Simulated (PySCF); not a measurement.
Cl₂Si, triplet, at a GFN2-xTB geometry (the spin is typed, not shown lowest); DF-MP2/def2-SVP run with PySCF.

This input is right and runs as meant.

Input for PySCF:
```python
from pyscf import gto, scf, mp

mol = gto.Mole()
mol.atom = '''
    Si    0.04221627   -0.03225746    0.74966395
    Cl    1.12374896    1.35653688   -0.31514721
    Cl   -1.15851530   -1.32997192   -0.30222310
'''
mol.basis = 'def2-svp'
mol.spin = 2
mol.verbose = 4
mol.build()

mf = scf.UHF(mol)
mf = mf.density_fit(auxbasis='def2-universal-jkfit')
mf.kernel()

pt = mp.MP2(mf, frozen=15)
pt.kernel()
print('E(MP2) = %.10f' % pt.e_tot)
```

It converges to -1207.87522 Eh.

Edit:
```diff
-pt = mp.MP2(mf, frozen=15)
+pt = mf.MP2(frozen=15)
 pt.kernel()
```

**Question.** What does the program do after this edit?

**Answer.** frozen was passed through mf.MP2(...) on a density-fitted mean field. The run ends without an error, but with the wrong result: -1207.90085 Eh against -1207.87522 Eh for the correct input (-16.08 kcal/mol). Signs: MP2 correlation energy -0.3443 Eh in place of -0.3187 Eh.

Edit:
```diff
-pt = mp.MP2(mf, frozen=15)
-pt.kernel()
+pt = mp.MP2(mf)
+pt.kernel(15)
 print('E(MP2) = %.10f' % pt.e_tot)
```

**Question.** What does the program do after this edit?

**Answer.** The core count was passed to kernel() in place of the constructor. The run ends without an error, but with the wrong result: -1207.90085 Eh against -1207.87522 Eh for the correct input (-16.08 kcal/mol). Signs: MP2 correlation energy -0.3443 Eh in place of -0.3187 Eh.

Edit:
```diff
-pt = mp.MP2(mf, frozen=15)
+pt = mp.MP2(mf, frozen=[1, 2, 3, 4, 5, 6, 7, 8, 9, 10, 11, 12, 13, 14, 15])
 pt.kernel()
```

**Question.** Predict the outcome of the edited job.

**Answer.** The frozen orbitals were listed from 1, but PySCF counts from 0. The run ends without an error, but with the wrong result: -1207.83898 Eh against -1207.87522 Eh for the correct input (22.74 kcal/mol). Signs: MP2 correlation energy -0.2824 Eh in place of -0.3187 Eh.

Edit:
```diff
-pt = mp.MP2(mf, frozen=15)
+pt = mp.MP2(mf)
 pt.kernel()
+pt.frozen = 15
 print('E(MP2) = %.10f' % pt.e_tot)
```

**Question.** Predict the outcome of the edited job.

**Answer.** frozen was set behind kernel(). The run ends without an error, but with the wrong result: -1207.90085 Eh against -1207.87522 Eh for the correct input (-16.08 kcal/mol). Signs: MP2 correlation energy -0.3443 Eh in place of -0.3187 Eh.
